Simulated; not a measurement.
Ru4+, 40 electrons, occupied as [Kr] 4d4. All-electron calculation, Dirac Kohn-Sham, OLYP, spin-unpolarised, spherical densities, finite nucleus; open shells are shared between the two j in proportion to 2j + 1; Fermi nuclear charge, rms radius 4.4809 fm. Program: a radial shooting solver on a logarithmic mesh with Libxc functionals.

Unscreened Slater integrals over Kohn-Sham orbitals (hartree). Large and small components are both included.

| integral | value |
|---|---|
| F0(4d5/2,4d5/2) | 0.66009 |
| F2(4d5/2,4d5/2) | 0.33643 |
| F4(4d5/2,4d5/2) | 0.22233 |
| F0(4d5/2,4d3/2) | 0.66262 |
| F2(4d5/2,4d3/2) | 0.33766 |
| G2(4d5/2,4d3/2) | 0.33752 |
| G4(4d5/2,4d3/2) | 0.22305 |
| F0(4d5/2,4p3/2) | 0.72583 |
| F2(4d5/2,4p3/2) | 0.36548 |
| G1(4d5/2,4p3/2) | 0.46051 |
| G3(4d5/2,4p3/2) | 0.28371 |
| F0(4d5/2,4p1/2) | 0.73239 |
| G3(4d5/2,4p1/2) | 0.28150 |
| F0(4d3/2,4d3/2) | 0.66519 |
| F2(4d3/2,4d3/2) | 0.33895 |
| F0(4d3/2,4p3/2) | 0.72928 |
| F2(4d3/2,4p3/2) | 0.36802 |
| G1(4d3/2,4p3/2) | 0.46454 |
| G3(4d3/2,4p3/2) | 0.28626 |
| F0(4d3/2,4p1/2) | 0.73597 |
| G1(4d3/2,4p1/2) | 0.46211 |
| F0(4p3/2,4p3/2) | 0.81693 |
| F2(4p3/2,4p3/2) | 0.43152 |
| F0(4p3/2,4p1/2) | 0.82666 |
| G2(4p3/2,4p1/2) | 0.43560 |
| F0(4p1/2,4p1/2) | 0.83686 |

Time and hardware: the run behind this took 0.11 s of wall time on one thread (processor not recorded).
